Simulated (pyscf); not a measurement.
O=C(OH)–OH (SMILES O=C(O)O) -> O=C(OH)–OH (SMILES O=C(O)O) (hydrogen shift; singlet surface; H–O broken, H–O formed). Optimised with ωB97X-D3(BJ)/def2-SVP in PySCF. MP2 and CC: frozen core, UHF for open shells. ΔMP2 is the change of the MP2 total energy from the triple- to the quadruple-zeta basis. Energies in kcal/mol from the reactant's lowest minimum found.

```tsv
level	barrier	reaction energy
ωB97X-D3(BJ)/def2-TZVP	38.8	0.0
r²SCAN/def2-TZVP	36.0	0.0
M06-2X/def2-TZVP	38.9	0.0
HF/def2-TZVP	50.6	0.0
CCSD/def2-TZVPP	41.1	0.0
CCSD(T)/def2-TZVPP	38.9	0.0
CCSD(T)/def2-TZVPP + ΔMP2(QZVPP)	38.9	0.0
```

On the product side the descent ends in the planar cis-trans conformer (one O–H turned away from the C=O; no frequency run), 1.8 kcal/mol over the lowest minimum found and 37.0 kcal/mol under the saddle at ωB97X-D3(BJ)/def2-TZVP. This is the saddle that the search found; another between the same sides may lie lower. The CCSD(T) − MP2 part came from the unnamed code, without density fitting, on the same reference.
